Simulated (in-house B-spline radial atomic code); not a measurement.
Inner levels of actinium as electrons are removed. A shift is the extra binding of the orbital against the neutral atom ([Rn] 6d1 7s2). Computed with a B-spline radial code for spherical atoms: non-relativistic Hartree-Fock, average of the configuration, point nuclei.

This level leaves out relativity, spin-orbit splitting included, which matters for heavy ions.

```
  ion  configuration  shift of 2p (eV)  shift of 3s (eV)  shift of 2s (eV)  radius of 2p (bohr)  radius of 3s (bohr)  radius of 2s (bohr)  Σ<r²> (bohr²)  change of density at nucleus (bohr⁻³)
Ac42+  [Kr] 4d10 4f1           1794.22           1756.01           1795.24             0.060127              0.17595             0.071196         3.1017                                -42.809
Ac43+      [Kr] 4d10            1881.4           1840.86           1882.78             0.060129              0.17581             0.071198          2.961                                   17.7
Ac44+       [Kr] 4d9                 ?                 ?                 ?                    ?                    ?                    ?              ?                                      ?
Ac45+       [Kr] 4d8                 ?                 ?                 ?                    ?                    ?                    ?              ?                                      ?
Ac46+       [Kr] 4d7                 ?                 ?                 ?                    ?                    ?                    ?              ?                                      ?
Ac47+       [Kr] 4d6           2247.96           2167.65           2246.51             0.060091              0.17512             0.071157         2.3585                                 324.16
Ac48+       [Kr] 4d5           2342.32           2251.34           2340.09              0.06008              0.17494             0.071146          2.216                                  404.3
Ac49+       [Kr] 4d4           2437.76           2335.81           2434.74              0.06007              0.17476             0.071135         2.0765                                 485.87
Ac50+       [Kr] 4d3           2534.29           2421.06           2530.44             0.060059              0.17457             0.071124           1.94                                 568.86
Ac51+       [Kr] 4d2           2631.89            2507.1           2627.19             0.060048              0.17438             0.071112         1.8064                                 653.25
```

Q: Fill in the row of Ac44+.

A: shift of 2p (eV): 1971.4; shift of 3s (eV): 1921.36; shift of 2s (eV): 1972.12; radius of 2p (bohr): 0.06012; radius of 3s (bohr): 0.17564; radius of 2s (bohr): 0.071188; Σ<r²> (bohr²): 2.8054; change of density at nucleus (bohr⁻³): 92.189.

Q: Fill in the row of Ac45+.

A: shift of 2p (eV): 2062.5; shift of 3s (eV): 2002.66; shift of 2s (eV): 2062.52; radius of 2p (bohr): 0.060111; radius of 3s (bohr): 0.17547; radius of 2s (bohr): 0.071178; Σ<r²> (bohr²): 2.6531; change of density at nucleus (bohr⁻³): 168.1.

Q: Fill in the row of Ac46+.

A: shift of 2p (eV): 2154.68; shift of 3s (eV): 2084.76; shift of 2s (eV): 2153.98; radius of 2p (bohr): 0.060101; radius of 3s (bohr): 0.1753; radius of 2s (bohr): 0.071168; Σ<r²> (bohr²): 2.5042; change of density at nucleus (bohr⁻³): 245.42.

Run times: 11 timed runs behind this needed 0.04 to 0.12 s of wall time each (median 0.06 s), on one thread (processor not recorded).
